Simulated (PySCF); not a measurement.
# NQR parameters of `[O+]#[C-]->[W-]([Cl])(<-[C-]#[O+])(<-[C-]#[O+])(<-[C-]#[O+])<-[C-]#[O+]`, [C$_{5}$ClO$_{5}$W]-

Geometry:
```
atom   x (Å)   y (Å)   z (Å)
  W1   0.009  -0.006   0.209
 Cl2  -0.007  -0.025   2.777
  C3   0.020   0.001  -1.766
  O4   0.026   0.002  -2.932
  C5   2.067   0.005   0.228
  O6   3.218   0.009   0.203
  C7  -2.049  -0.019   0.208
  O8  -3.200  -0.026   0.174
  C9  -0.003   2.052   0.248
 O10  -0.009   3.202   0.247
 C11   0.020  -2.064   0.233
 O12   0.025  -3.215   0.223
```

Total charge -1.

Method: field gradients with picture change at PBE0/pcSseg-1 (x2c-TZVPall-2c with s functions decontracted on W, pcSseg-1 with s functions decontracted on Cl), two-component X2C with spin–orbit coupling (screened-nuclear two-electron part), gas phase, Gaussian nuclear model, PBE0-D3(BJ)/def2-SVP geometry; PySCF 2.14.0.

Quadrupole moments (barn): 35Cl -0.08165, 17O -0.02558.

Problem. Give Vzz, the asymmetry η and eQq/h.

Solution. 
```json
{"nucleus": "35Cl", "atoms": "Cl2", "Vzz (au)": "1.683", "η": "0.00", "eQq/h (MHz)": "-32.3"}
{"nucleus": "17O", "atoms": "O4", "Vzz (au)": "0.111", "η": "0.02", "eQq/h (MHz)": "-0.67"}
{"nucleus": "17O", "atoms": "O6/O8/O10/O12", "Vzz (au)": "-0.146", "η": "0.61", "eQq/h (MHz)": "0.88"}
```

Problem. Where would the pure NQR of 35Cl at Cl2 lie?

Solution. I = 3/2: ν = ½|eQq/h|(1 + η²/3)^½ = 16 MHz, an estimate for the free molecule; solids mostly lie some per cent lower.

Problem. What do the heavy atoms' gradients become without picture change?

Solution. 
```csv
atoms,with picture change,without
W1,1.577,1.835
```

Vzz in au. Without picture change the untransformed operator acts on decoupled orbitals, whose amplitude near the nucleus is too large.

Cost: the PySCF run behind this (12 atoms in its input) took 24 min on one thread of Arm Neoverse V1, with a peak memory of 2.5 GiB. The host was shared with other jobs.
